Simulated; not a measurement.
Program: an electronic-structure code. Geometries: PBE0-D4/def2-TZVP. ΔE: electronic, gas phase. CCSD(T)/CBS adds triple-zeta CCSD(T) − MP2 to the extrapolated MP2 energy (def2 sets, frozen cores). This one scheme is used for every species. DFT in def2-TZVPP. HSE06 is defined as in plane-wave codes. For Br, Ga outer-core shells are correlated without core-valence functions, which leaves a few kJ/mol of doubt a bond. Scalar relativity is left out up to krypton. One conformer a species, not always the lowest.

Reaction (ligand exchange at a Ga–O bond): `C[O][GaH][Br]` + NH₃ → `[NH2][GaH][Br]` + CH₃OH

`C[O][GaH][Br]`:

Z-matrix (Å, degrees):
```
C
O 1 1.407
H 1 1.095 2 109.5
H 1 1.096 2 113.0 3 -120.8
H 1 1.095 2 109.4 3 118.5
Ga 2 1.766 1 126.0 3 120.6
Br 6 2.290 2 115.9 1 0.0
H 6 1.543 2 120.8 1 -180.0
```

NH₃:

Z-matrix (Å, degrees):
```
N
H 1 1.013
H 1 1.013 2 107.1
H 1 1.013 2 107.1 3 -114.5
```

`[NH2][GaH][Br]`:

Cartesian coordinates in Å:
```
N -0.928 -0.334 0.294
Ga 0.686 0.399 -0.022
Br 1.728 -0.423 -1.892
H -1.517 -0.088 1.071
H -1.334 -1.039 -0.296
H 1.366 1.485 0.845
```

CH₃OH:

Z-matrix (Å, degrees):
```
C
O 1 1.409
H 1 1.097 2 112.4
H 1 1.090 2 107.0 3 -118.5
H 1 1.097 2 112.4 3 123.0
H 2 0.959 1 108.5 3 -61.6
```

```
             level  ΔE (kJ/mol)
         revPBE-D4         20.0
         r2SCAN-D4         19.3
          HSE06-D4         14.9
           ωB97X-V         16.3
              BLYP         19.5
             BHLYP         14.0
CCSD(T)/def2-TZVPP         18.2
    MP2/def2-QZVPP         16.4
```

Q: What does CCSD(T)/CBS give? (An estimate is asked.)

A: the program gave: +14.7 kJ/mol. The listed levels differ from it by 5.3, 4.6, 0.2, 1.6, 4.8, -0.7, 3.5, 1.7 kJ/mol.

Largest T1 diagnostic among the species: 0.012.

Leaving LDA and LC-ωPBE aside and taking each functional with its dispersion term where it has one, the values, not all of them listed here, spread over 9.3 kJ/mol, from PBE-QIDH to BLYP-D4. At CCSD(T), def2-SVP lies +5.7 kJ/mol from the extrapolated value and def2-TZVPP +3.4 kJ/mol.

CCSD(T)/CBS has its own doubt, a few kJ/mol and more with outer-core shells, so smaller differences from it don't rank the levels.

Wall-clock times of runs on species here (4 to 8 atoms): BLYP-D4/def2-TZVPP single point (4 runs), 0.46 to 2.3 s each; PBE-D4/def2-TZVPP single point (4 runs), 1.1 to 2.8 s each; r2SCAN-D4/def2-TZVPP single point (4 runs), 1.4 to 6 s each; wB97X-V/def2-TZVPP single point (4 runs), 1.9 to 9.5 s each; CCSD(T)/def2-TZVPP single point (4 runs), 1.6 s to 2.5 min each; PBE0-D4/def2-TZVP vibrational analysis (4 runs), 7.5 s to 2 min each. They ran on 2 to 4 threads of AMD EPYC 7R13 or Arm Neoverse V2 (where recorded). Some hosts were shared, so the times are rough. The program was a development build.
